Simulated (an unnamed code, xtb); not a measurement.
PBE against CCSD(T) for SnH3, multiplicity 2. Each level is taken at its own relaxed geometries (xtb for GFN1-xTB; the unnamed code for the rest; where no basis is named, def2-TZVP with def2 ECPs; correlated levels with the program's default frozen cores; DFT functionals carry a dispersion term only where D3 is named).

The structure compared is the lowest at CCSD(T) among those that both levels reach and that pass the checks made (modes over 15 cm⁻¹, clear bonding, no singlet with degenerate open orbitals and, where defined, T1 under 0.022 for singlets or 0.03 for open shells and <S²> within 0.1 of the pure value). Its geometry at CCSD(T):

```xyz
4

Sn     0.3734     0.0731    -0.1648
H      0.5728    -0.4479     1.4464
H     -0.5397     1.5125    -0.2041
H     -0.4065    -1.1378    -1.0775
```
Charge 0, spin multiplicity 2.

```
quantity                               GFN1-xTB     HF  PBE  CAM-B3LYP    MP2  CCSD(T)
-------------------------------------  --------  -----  ---  ---------  -----  -------
mean Sn–H bond (Å)                        1.734  1.711  [?]      1.710  1.691    1.705
highest mode (cm⁻¹)                        1763   1990  [?]       1930   2029     1958
harmonic zero-point energy (kcal/mol)     10.37  11.73  [?]      11.21  11.66    11.28
```

Task: Estimate the withheld PBE values from the levels shown.

Result: 
- mean Sn–H bond (Å), PBE: 1.732
- highest mode (cm⁻¹), PBE: 1829
- harmonic zero-point energy (kcal/mol), PBE: 10.57

PBE − CCSD(T): mean Sn–H bond (Å) +0.027; highest mode (cm⁻¹) -129; harmonic zero-point energy (kcal/mol) -0.71.

The ab initio and DFT runs are unrestricted. Only some starts were tried; other isomers or loose complexes may lie lower. Modes are matched by rank, not by symmetry. 

CCSD(T) is a level with limits of its own, so these are differences from it and not errors. Differences are taken before rounding.
Like structures have the same bonds, angles within 12° and torsions within 30°; open shells and d-metal species must also agree within 0.045 Å and 12 % in the top mode, and such a diatomic may not be both longer by over 0.015 Å and stiffer by over 3 % at one level, to screen out the grossest mismatches of electronic state.
Spin–orbit coupling is left out, which matters for heavy atoms.
GFN1-xTB: This xTB method has no spin polarisation; the multiplicity only sets the occupations.
CCSD(T): Frozen orbitals beyond the core potentials: 4.
Bonds are judged by distance (1.2 times the sum of covalent radii, 1.32 for bridging hydrogen, 1.5 where pieces are held stiffly; atoms across a flat four-ring of two O, N, S or halogen bridges, and doubly bridged s-block atoms, are not joined).
